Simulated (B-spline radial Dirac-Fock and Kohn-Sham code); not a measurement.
# Scattering functions of Hs³³⁺

System: the Hs³³⁺ ion, 1s2 2s2 2p6 3s2 3p6 3d10 4s2 4p6 4d10 4f14 5s2 5p6 5d7 (predicted ground configuration).

The run's input, task.json:

```json
{"items": [{
  "Z": 108,
  "q": 33,
  "cfg": [[1, 0, 2], [2, 0, 2], [2, 1, 6], [3, 0, 2], [3, 1, 6], [3, 2, 10], [4, 0, 2], [4, 1, 6], [4, 2, 10], [4, 3, 14], [5, 0, 2], [5, 1, 6], [5, 2, 7]],
  "A": 269,
  "rrms": 5.9666,
  "do": ["scatter"],
  "s": [0.0, 0.09, 0.11, 0.13, 0.16, 0.2, 0.24, 0.29, 0.35, 0.43, 0.52, 0.63, 0.76, 0.93, 1.13, 1.37, 1.67, 2.03, 2.46, 2.99, 3.63, 4.42, 5.37],
  "pz": [0, 0.1, 0.2, 0.3, 0.4, 0.5, 0.6, 0.8, 1.0, 1.2, 1.4, 1.6, 1.8, 2.0, 2.5, 3.0, 4.0, 5.0, 7.0, 10.0, 15.0, 20.0, 30.0, 40.0, 60.0, 100.0],
  "hv_scatter": [1000, 5000, 10000, 17479.3, 30000, 50000, 200000, 1000000]
}]}
```

Run with: `python xray_run.py task.json out`

Calculated with a radial B-spline solver, using Dirac-Fock orbitals of the configuration average with a finite nucleus. f₀ is the Fourier transform of the spherical electron density, S the Waller-Hartree incoherent function, and s = sin θ/λ.

```tsv
s (Å⁻¹)	f₀	S
0	75.000	0.000
0.09	74.538	0.375
0.11	74.311	0.557
0.13	74.041	0.773
0.16	73.557	1.157
0.2	72.768	1.773
0.24	71.827	2.494
0.29	70.453	3.519
0.35	68.552	4.887
0.43	65.675	6.861
0.52	62.116	9.170
0.63	57.553	11.984
0.76	52.213	15.202
0.93	45.813	19.204
1.13	39.513	23.602
1.37	33.614	28.296
1.67	27.993	33.134
2.03	22.785	37.830
2.46	18.257	42.618
2.99	14.852	47.776
3.63	12.545	52.944
4.42	10.385	57.589
5.37	8.070	61.328
```

f₀ starts at the number of electrons, 75, and has fallen to half at s ≈ 1.21 Å⁻¹. The sum of ⟨r²⟩ over the electrons is 7.791 bohr².
